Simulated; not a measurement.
Program: an electronic-structure code.

Input file:

```yaml
crystal:
  periodic: [false, false, false]
  atoms:
    - { symbol: Si, position_ang: [0.000441, 0.0, -0.043915] }
    - { symbol: F, position_ang: [0.000215, 0.0, 1.577793] }
    - { symbol: Cl, position_ang: [1.95144, 0.0, -0.690342] }
    - { symbol: Cl, position_ang: [-0.974947, 1.689523, -0.690718] }
    - { symbol: Cl, position_ang: [-0.974947, -1.689523, -0.690718] }
basis:
  gaussian: { orbitals: def2-SVP }
hamiltonian:
  xc: blyp
  dispersion: d4
md:
  timestep: 50.0
  n_steps: 25
  ensemble: nve
  temperature: 3000.0
  initial_velocities: maxwell_boltzmann
  seed: 722345
```

Launched with:

```bash
$ dft run input.yaml --threads 2 --pin off --max-ram 3072MiB --backend cpu --events-out ev --progress --plain --runs-dir out
```

What happens when this is run, and what is wrong with the input?

The time step is many times too long. The program accepted the input, but its numbers aren't properties of this system. The calculation hadn't finished when its time ran out.

```
WARN: mean field -48132.51088374 eV, -1768.8371495899 hartree, gradient 8.4e-6 eV, S^2 0.000000; 0 other end points of the search recorded, 0 dependent functions left out; starts or descents were cut at the limit of passes or no minimum was shown, so a lower state may exist
WARN: mean field -48132.28196078 eV, -1768.8287368262 hartree, gradient 6.2e-6 eV, S^2 0.000000; 0 other end points of the search recorded, 0 dependent functions left out; starts or descents were cut at the limit of passes or no minimum was shown, so a lower state may exist
WARN: mean field -48132.24978102 eV, -1768.8275542419 hartree, gradient 4.8e-6 eV, S^2 0.000000; 0 other end points of the search recorded, 0 dependent functions left out; starts or descents were cut at the limit of passes or no minimum was shown, so a lower state may exist
WARN: mean field -48132.23745765 eV, -1768.8271013664 hartree, gradient 7.1e-6 eV, S^2 0.000000; 0 other end points of the search recorded, 0 dependent functions left out; starts or descents were cut at the limit of passes or no minimum was shown, so a lower state may exist
WARN: mean field -48132.23091706 eV, -1768.8268610040 hartree, gradient 9.9e-6 eV, S^2 0.000000; 0 other end points of the search recorded, 0 dependent functions left out; starts or descents were cut at the limit of passes or no minimum was shown, so a lower state may exist
WARN: mean field -48132.22684468 eV, -1768.8267113470 hartree, gradient 2.7e-6 eV, S^2 0.000000; 0 other end points of the search recorded, 0 dependent functions left out; starts or descents were cut at the limit of passes or no minimum was shown, so a lower state may exist
md step     0: t =     0.00 fs  T =  3000.0 K  F+E_penalty+E_count = -48151.37209965 eV  E_kin = 1.163340 eV  conserved = -48150.20875966 eV  (26 SCF iters)
md step     4: t =   200.00 fs  T = 2158791.4 K  F+E_penalty+E_count = -48132.28209652 eV  E_kin = 837.136126 eV  conserved = -47295.14597098 eV  (562 SCF iters)
md step     5: t =   250.00 fs  T = 2158693.6 K  F+E_penalty+E_count = -48132.24980372 eV  E_kin = 837.098198 eV  conserved = -47295.15160552 eV  (376 SCF iters)
md step     6: t =   300.00 fs  T = 2158659.6 K  F+E_penalty+E_count = -48132.23746498 eV  E_kin = 837.085002 eV  conserved = -47295.15246344 eV  (354 SCF iters)
md step     7: t =   350.00 fs  T = 2158642.1 K  F+E_penalty+E_count = -48132.23091996 eV  E_kin = 837.078221 eV  conserved = -47295.15269912 eV  (410 SCF iters)
md step     8: t =   400.00 fs  T = 2158631.3 K  F+E_penalty+E_count = -48132.22684599 eV  E_kin = 837.074057 eV  conserved = -47295.15278877 eV  (475 SCF iters)
md step     9: t =   450.00 fs  T = 2158624.1 K  F+E_penalty+E_count = -48132.22405999 eV  E_kin = 837.071230 eV  conserved = -47295.15283019 eV  (419 SCF iters)
[... lines left out ...]
```

Time and hardware: the BLYP-D4/def2-SVP dynamics run behind this (5 atoms in its input) was stopped at its time limit after 90 s of wall time on 2 threads of AMD EPYC 7B13 (Zen 3), with a peak memory of 0.17 GiB. The host was shared with other jobs. The program was a development build.
